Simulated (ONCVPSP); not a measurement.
## Logarithmic derivatives: lead, ONCV

ONCVPSP 4.0.1 input, shortened (lines: element, Z, core and valence counts, functional; n l f; lmax; l rc ep ncon nbas qcut; lloc lpopt rc5 dvloc0; l nproj debl; icmod fcfact rcfact), PBE, scalar-relativistic:

```
  Pb 82.00   12    2        4      upf
    1    0    2.00
    2    0    2.00
    2    1    6.00
    3    0    2.00
    3    1    6.00
    3    2   10.00
    4    0    2.00
    4    1    6.00
    4    2   10.00
    4    3   14.00
    5    0    2.00
    5    1    6.00
    5    2   10.00
    6    0    2.00
    2
    0    2.05    0.00    4    8    2.50
    1    2.00    0.32    3    7    3.60
    2    1.65    0.00    4    7    8.00
    4    5    1.65    0.00
    0    3    0.80
    1    3    2.30
    2    2    1.70
    3    1.75    1.10
```

In the s channel the program set the typed energies aside and used -1.009, 0.250, 1.050 Ha. In the p channel the program set the typed energies aside and used 0.050, 2.350, 4.650 Ha.

The phase is arctan(r·R′/R) of the radial function R(r), unwrapped; energies in Ha, scanned from -3 to 5 Ha. A pole is an energy at which the radial function vanishes at the test radius. The pseudo phase is shifted by a multiple of π to meet the all-electron one at the reference energy, and phase errors are pseudo minus all-electron; the curves can meet again beyond the range given. Levels narrower than the energy grid can be missing from the lists of poles.

Question: For each channel, where are the poles, and over which energies does the pseudopotential scatter like the atom?

Answer:

```csv
channel,radius (bohr),reference energy (Ha),"poles, all-electron","poles, pseudo",unbroken range about the reference energy with phases within 0.05 rad,phase error 1 Ha above the reference energy (rad)
s,2.08,-1.01,0.83,0.83,below 3.6,-0.000
p,2.03,0.05,2.46,2.46,the whole range,-0.000
d,1.67,-1.39,-0.43,-0.43,the whole range,-0.000
```

Note: ghosts flagged at negative energy: s at -6706.9 eV; GHOST(+) flagged for s at 39.3 eV, p at 150.4 eV. A true bound ghost makes a file unfit for plane-wave use.

Phases in the d channel:

```json
{"E (Ha)": "-2.98", "all-electron": "0.965", "pseudo": "0.965"}
{"E (Ha)": "-2.76", "all-electron": "0.851", "pseudo": "0.851"}
{"E (Ha)": "-2.54", "all-electron": "0.673", "pseudo": "0.673"}
{"E (Ha)": "-2.32", "all-electron": "0.382", "pseudo": "0.382"}
{"E (Ha)": "-2.10", "all-electron": "-0.068", "pseudo": "-0.068"}
{"E (Ha)": "-1.88", "all-electron": "-0.573", "pseudo": "-0.573"}
{"E (Ha)": "-1.66", "all-electron": "-0.945", "pseudo": "-0.945"}
{"E (Ha)": "-1.44", "all-electron": "-1.174", "pseudo": "-1.174"}
{"E (Ha)": "-1.22", "all-electron": "-1.319", "pseudo": "-1.319"}
{"E (Ha)": "-1.00", "all-electron": "-1.416", "pseudo": "-1.416"}
{"E (Ha)": "-0.78", "all-electron": "-1.488", "pseudo": "-1.488"}
{"E (Ha)": "-0.56", "all-electron": "-1.543", "pseudo": "-1.543"}
{"E (Ha)": "-0.34", "all-electron": "-1.589", "pseudo": "-1.589"}
{"E (Ha)": "-0.12", "all-electron": "-1.629", "pseudo": "-1.629"}
{"E (Ha)": "0.10", "all-electron": "-1.665", "pseudo": "-1.665"}
{"E (Ha)": "0.32", "all-electron": "-1.699", "pseudo": "-1.699"}
{"E (Ha)": "0.54", "all-electron": "-1.733", "pseudo": "-1.733"}
{"E (Ha)": "0.76", "all-electron": "-1.769", "pseudo": "-1.769"}
{"E (Ha)": "0.98", "all-electron": "-1.807", "pseudo": "-1.807"}
{"E (Ha)": "1.20", "all-electron": "-1.849", "pseudo": "-1.849"}
{"E (Ha)": "1.42", "all-electron": "-1.899", "pseudo": "-1.899"}
{"E (Ha)": "1.64", "all-electron": "-1.958", "pseudo": "-1.958"}
{"E (Ha)": "1.86", "all-electron": "-2.033", "pseudo": "-2.033"}
{"E (Ha)": "2.08", "all-electron": "-2.131", "pseudo": "-2.131"}
{"E (Ha)": "2.30", "all-electron": "-2.264", "pseudo": "-2.265"}
{"E (Ha)": "2.52", "all-electron": "-2.454", "pseudo": "-2.454"}
{"E (Ha)": "2.74", "all-electron": "-2.721", "pseudo": "-2.722"}
{"E (Ha)": "2.96", "all-electron": "-3.067", "pseudo": "-3.070"}
{"E (Ha)": "3.18", "all-electron": "-3.434", "pseudo": "-3.438"}
{"E (Ha)": "3.40", "all-electron": "-3.742", "pseudo": "-3.745"}
{"E (Ha)": "3.62", "all-electron": "-3.965", "pseudo": "-3.967"}
{"E (Ha)": "3.84", "all-electron": "-4.120", "pseudo": "-4.123"}
{"E (Ha)": "4.06", "all-electron": "-4.231", "pseudo": "-4.233"}
{"E (Ha)": "4.28", "all-electron": "-4.312", "pseudo": "-4.314"}
{"E (Ha)": "4.50", "all-electron": "-4.374", "pseudo": "-4.376"}
{"E (Ha)": "4.72", "all-electron": "-4.422", "pseudo": "-4.424"}
{"E (Ha)": "4.94", "all-electron": "-4.461", "pseudo": "-4.463"}
```

The ONCVPSP run behind this took 6.4 s of wall time on one thread (processor not recorded).
